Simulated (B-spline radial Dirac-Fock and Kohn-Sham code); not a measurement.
Level of theory: the Dirac equation of a negative muon with reduced mass in the field of a spherical finite nucleus, with the Uehling potential to all orders; nuclear polarisation, deformation, hyperfine structure, self-energy, higher-order vacuum polarisation, relativistic recoil and electron screening are left out; a B-spline atomic structure program. The nuclear charge is a Fermi distribution (skin thickness 2.3 fm).

Q: A muonic atom of atomic mass 227.03 u emits these computed lines: 2p3/2 → 1s1/2 6240 keV, 3d5/2 → 2p3/2 2811 keV, 4f7/2 → 3d5/2 1082 keV, 5g9/2 → 4f7/2 497.7 keV. Which element is it, and what rms charge radius was used?

A: Radium (Z = 88, nuclide ²²⁷Ra); the high transitions hardly feel the nucleus and fix Z. The 2p → 1s line lies 12820 keV below the value for a point nucleus without QED, which for this nuclear model gives a radius near 5.73 fm (5.7283 fm was used).
